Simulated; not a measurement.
`CN([SiH2]F)[SiH2]F` + CH₃OH → `CO[SiH2]F` + `CN[SiH2]F`  (ligand exchange at the Si–N bond)

Isolated molecules relaxed with PBE0-D4/def2-TZVP; ΔE leaves out vibrations. CCSD(T)/CBS adds triple-zeta CCSD(T) − MP2 to the extrapolated MP2 energy (def2 sets, frozen cores). This one scheme is used for every species. Functionals use def2-TZVPP. B3LYP here is the variant with VWN-RPA as its local correlation; programs differ in this. One conformer a species, not always the lowest.

| level | ΔE (kJ/mol) | difference from CCSD(T)/CBS |
| --- | --- | --- |
| r2SCAN-D4 | -43.4 | -3.2 |
| PBE0-D4 | -38.8 | 1.4 |
| B3LYP-D4 | -44.0 | -3.8 |
| ωB97X-V | -43.1 | -2.9 |
| B2PLYP | -47.9 | -7.7 |
| PBE | -42.9 | -2.7 |
| r2SCAN | -44.8 | -4.6 |
| PBE0 | -43.2 | -3.0 |
| HF/def2-TZVPP | -57.2 | -17.0 |
| MP2/def2-TZVPP | -39.9 | 0.3 |
| SCS-MP2/def2-TZVPP | -43.1 | -2.9 |
| CCSD/def2-TZVPP | -42.7 | -2.5 |
| MP2/def2-QZVPP | -40.1 | 0.1 |
| HF/CBS(def2) | -57.7 | -17.5 |
| MP2/CBS(def2) | -40.0 | 0.2 |
| CCSD/CBS(def2) | -42.8 | -2.6 |
| CCSD(T)/CBS | -40.2 | 0 |

Largest T1 diagnostic among the species: 0.012.

In def2-TZVPP, CCSD(T) changes the Hartree–Fock value by +17.0 kJ/mol (the triples alone add +2.5 kJ/mol) and MP2 changes it by +17.2 kJ/mol. The D4 term adds +7.8 kJ/mol with B3LYP and +4.4 kJ/mol with PBE0; it sums over pairs of atoms, weighted by their polarisabilities, and B3LYP, whose exchange is more repulsive, gets the larger term.

CCSD(T)/CBS has its own doubt, a few kJ/mol and more with outer-core shells, so smaller differences from it don't rank the levels.

Wall-clock times of runs on species here (6 to 13 atoms): PBE0-D4/def2-TZVPP single point (4 runs), 1.2 to 11 s each on 2 threads, plus one NVIDIA H100 GPU for one of the runs; PBE0-D4/def2-TZVP vibrational analysis (3 runs), 29 s to 3.2 min each on 2 threads. The processor was AMD EPYC 7R13 (where recorded). Some hosts and some GPUs were shared with other jobs. The program was a development build.
